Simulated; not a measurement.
Task: The francium ion Fr+, [Rn]. Calculated with a radial shooting solver on a logarithmic mesh with Libxc functionals: non-relativistic Kohn-Sham, LDA (Slater exchange, Perdew-Wang correlation), spin-polarised, spherical densities, point nucleus. Every spin shell is full or empty, so the densities are truly spherical. Functionals are evaluated on that one density, not self-consistently. Rank these orbital-free kinetic functionals by their error against the exact value of the orbitals, and give that value: Thomas-Fermi, von Weizsacker, TF + vW, TF + vW/9, TF + vW/5, LC94, APBEK, revAPBEK, Perdew 92, LKT, PG1, DePristo-Kress, Ernzerhof.

Result: Exact: 22463.4 hartree. From best to worst, with 100 (|E| - |E exact|)/|E exact| (equal figures are ties): LC94 +0.04, APBEK +0.06, DePristo-Kress -0.19, revAPBEK +0.19, Ernzerhof -0.46, Perdew 92 -0.65, TF + vW/9 -0.66, TF + vW/5 +2.40, Thomas-Fermi -4.48, PG1 +12.00, LKT +15.41, TF + vW +29.91, von Weizsacker -65.61.

The calculation behind this took 0.26 s on one thread (processor not recorded).
